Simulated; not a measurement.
Cr III, configuration [Ar] 3d3.75 4d0.25 (fractional occupations, a model configuration). Calculated with a radial shooting solver on a logarithmic mesh with Libxc functionals: non-relativistic Kohn-Sham, LDA (Slater exchange, Perdew-Wang correlation), spin-polarised, spherical densities, point nucleus; open shells are filled with parallel spins first.

Unscreened Slater integrals over Kohn-Sham orbitals (cm^-1). They are taken over the spin-up orbitals. Empty in this configuration: 4s.

\begin{tabular}{lr}
integral & value \\ \hline
F0(4d,4d) & 42730 \\
F2(4d,4d) & 22360 \\
F4(4d,4d) & 14949 \\
F0(4d,3d) & 57352 \\
F2(4d,3d) & 9963.1 \\
F4(4d,3d) & 4415.1 \\
G0(4d,3d) & 4426.1 \\
G2(4d,3d) & 4327.1 \\
G4(4d,3d) & 3100.5 \\
F0(4d,3p) & 58365 \\
F2(4d,3p) & 8515.5 \\
G1(4d,3p) & 4858.1 \\
G3(4d,3p) & 3434.1 \\
F0(4d,3s) & 58654 \\
G2(4d,3s) & 4263.0 \\
F0(4d,4s) & 51432 \\
G2(4d,4s) & 14012 \\
F0(3d,3d) & 172650 \\
F2(3d,3d) & 79653 \\
F4(3d,3d) & 49503 \\
F0(3d,3p) & 188040 \\
F2(3d,3p) & 88589 \\
G1(3d,3p) & 110180 \\
G3(3d,3p) & 66503 \\
F0(3d,3s) & 192310 \\
G2(3d,3s) & 83391 \\
F0(3d,4s) & 93324 \\
G2(3d,4s) & 12880 \\
F0(3p,3p) & 207850 \\
F2(3p,3p) & 103940 \\
F0(3p,3s) & 212990 \\
G1(3p,3s) & 141170 \\
F0(3p,4s) & 95783 \\
G1(3p,4s) & 7045.4 \\
F0(3s,3s) & 218620 \\
F0(3s,4s) & 96299 \\
G0(3s,4s) & 5055.2 \\
F0(4s,4s) & 75125 \\
\end{tabular}

Derived for the open shells (J is the average intra-shell exchange parameter used in DFT+U). 3d: Racah B = F2/49 - 5 F4/441 = 1064 cm^-1, C = 35 F4/441 = 3929 cm^-1, C/B = 3.69, F4/F2 = 0.621, J = (F2 + F4)/14 = 9225 cm^-1. 4d: Racah B = F2/49 - 5 F4/441 = 286.8 cm^-1, C = 35 F4/441 = 1186 cm^-1, C/B = 4.14, F4/F2 = 0.669, J = (F2 + F4)/14 = 2665 cm^-1.

Timing: the calculation behind this needed 0.14 s (wall time) on one thread (processor not recorded).
